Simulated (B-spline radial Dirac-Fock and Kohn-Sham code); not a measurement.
# Ionisation of each subshell: Mt⁴⁺

System: meitnerium as Mt⁴⁺ in the configuration [Rn] 5f14 6d5 (predicted ground configuration); nuclear rms radius 6.0196 fm (A = 277).

The run's input, task.json:

```json
{"items": [{
  "Z": 109,
  "q": 4,
  "cfg": [[1, 0, 2], [2, 0, 2], [2, 1, 6], [3, 0, 2], [3, 1, 6], [3, 2, 10], [4, 0, 2], [4, 1, 6], [4, 2, 10], [4, 3, 14], [5, 0, 2], [5, 1, 6], [5, 2, 10], [5, 3, 14], [6, 0, 2], [6, 1, 6], [6, 2, 5]],
  "A": 277,
  "rrms": 6.0196,
  "do": ["binding"]
}]}
```

Run with: `python xray_run.py task.json out`

Level of theory: Dirac-Fock ΔSCF + Breit + QED; a radial finite-basis atomic code. Correlation energy is missing from these numbers. Energies are counted from the vacuum level.

All terms are in eV, carry their sign (relaxation lowers the binding energy) and add up to the binding energy; ⟨r⟩ is the mean radius of the orbital in the initial state.

| subshell | −ε (Koopmans) | relaxation | Gaunt | retardation | self-energy | vacuum polarisation | binding energy | ⟨r⟩ (bohr) |
| --- | --- | --- | --- | --- | --- | --- | --- | --- |
| 1s | 178850.8 | -125.59 | -983.46 | 95.15 | -714.29 | 237.23 | 177359.9 | 0.010 |
| 2s | 36115.3 | -74.51 | -133.54 | 11.31 | -133.63 | 44.48 | 35829.4 | 0.042 |
| 2p1/2 | 35065.4 | -82.21 | -220.62 | 16.65 | -26.19 | 9.76 | 34762.8 | 0.033 |
| 2p3/2 | 25763.0 | -71.09 | -123.04 | 32.56 | -12.02 | -1.20 | 25588.2 | 0.046 |
| 3s | 9733.8 | -43.42 | -28.86 | 2.70 | -31.04 | 10.72 | 9643.9 | 0.112 |
| 3p1/2 | 9239.2 | -45.67 | -46.24 | 2.67 | -7.03 | 2.69 | 9145.6 | 0.104 |
| 3p3/2 | 6988.0 | -39.60 | -25.13 | 7.01 | -3.52 | -0.38 | 6926.4 | 0.127 |
| 3d3/2 | 6230.0 | -44.11 | -19.75 | 2.10 | 1.58 | -0.43 | 6169.4 | 0.108 |
| 3d5/2 | 5834.3 | -42.34 | -14.04 | 2.28 | 0.67 | -0.39 | 5780.4 | 0.115 |
| 4s | 2817.8 | -22.02 | -7.40 | 0.70 | -8.78 | 3.06 | 2783.3 | 0.241 |
| 4p1/2 | 2579.5 | -22.47 | -11.88 | 0.63 | -1.84 | 0.76 | 2544.7 | 0.237 |
| 4p3/2 | 1939.3 | -19.26 | -5.74 | 1.82 | -0.90 | -0.13 | 1915.1 | 0.278 |
| 4d3/2 | 1569.7 | -19.95 | -3.73 | 0.32 | 0.49 | -0.14 | 1546.7 | 0.270 |
| 4d5/2 | 1462.7 | -19.11 | -2.28 | 0.39 | 0.25 | -0.13 | 1441.9 | 0.281 |
| 4f5/2 | 977.5 | -20.69 | -0.46 | -0.13 | 0.50 | -0.11 | 956.6 | 0.261 |
| 4f7/2 | 946.8 | -20.24 | 0.22 | -0.11 | 0.39 | -0.10 | 927.0 | 0.266 |
| 5s | 759.9 | -9.79 | -1.88 | 0.16 | -2.50 | 0.88 | 746.8 | 0.483 |
| 5p1/2 | 654.0 | -9.55 | -2.98 | 0.13 | -0.48 | 0.21 | 641.3 | 0.492 |
| 5p3/2 | 477.0 | -7.66 | -1.25 | 0.46 | -0.21 | -0.04 | 468.3 | 0.574 |
| 5d3/2 | 320.9 | -7.03 | -0.59 | 0.04 | 0.15 | -0.04 | 313.4 | 0.613 |
| 5d5/2 | 294.7 | -6.55 | -0.25 | 0.06 | 0.09 | -0.04 | 288.1 | 0.639 |
| 5f5/2 | 110.1 | -5.07 | 0.18 | -0.06 | 0.11 | -0.02 | 105.2 | 0.763 |
| 5f7/2 | 104.9 | -4.85 | 0.29 | -0.05 | 0.08 | -0.02 | 100.4 | 0.781 |
| 6s | 172.7 | -2.53 | -0.38 | 0.02 | -0.60 | 0.21 | 169.4 | 1.011 |
| 6p1/2 | 134.0 | -2.23 | -0.57 | 0.01 | -0.10 | 0.05 | 131.2 | 1.082 |
| 6p3/2 | 97.17 | -1.36 | -0.18 | 0.08 | -0.03 | -0.01 | 95.66 | 1.302 |
| 6d | 51.59 | -0.66 | -0.01 | 0.00 | 0.02 | -0.01 | 50.93 | 1.735 |

For the deepest level, K (1s), the Breit terms make up -0.501 % of the binding energy, QED -0.269 % and orbital relaxation -0.071 %.

Values without a named source are computed, but for edge energies of neutral atoms, which are taken from tables.
